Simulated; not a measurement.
Consider the ligand exchange at a B–N bond: `NBNC=O` + `O[SiH3]` → `NBO[SiH3]` + `NC=O`.

Calculated with an electronic-structure code (gas phase, PBE0-D4/def2-TZVP geometries, no zero-point term in ΔE). CCSD(T)/CBS is the MP2 limit (def2-TZVPP, def2-QZVPP) plus CCSD(T) − MP2 in def2-TZVPP, frozen cores. This one scheme is used for every species. Each species was taken in one conformer, which may not be the lowest.

| species | CCSD/def2-SVP energy (Eh) |
| --- | --- |
| `NBNC=O` | -249.89237 |
| `O[SiH3]` | -366.32450 |
| `NBO[SiH3]` | -446.92858 |
| `NC=O` | -169.30625 |

Question: Work out ΔE.

Answer: ΔE = (-446.92858) + (-169.30625) − (-249.89237) − (-366.32450) = -0.01796 Eh = -11.3 kcal/mol. CCSD(T)/CBS gives -9.6 kcal/mol.

Largest T1 diagnostic among the species: 0.016.

In def2-TZVPP, CCSD(T) changes the Hartree–Fock value by +2.3 kcal/mol (the triples alone add +0.3 kcal/mol) and MP2 changes it by +2.3 kcal/mol. At CCSD(T), def2-SVP lies −1.5 kcal/mol from the extrapolated value and def2-TZVPP +0.0 kcal/mol.

Wall-clock times of runs on species here: PBE0-D4/def2-TZVP vibrational analysis (4 runs), 7 s to 4.6 min each. They ran on 2 to 4 threads of various AMD EPYC and Arm Neoverse processors (where recorded). Some shared hosts; development build.
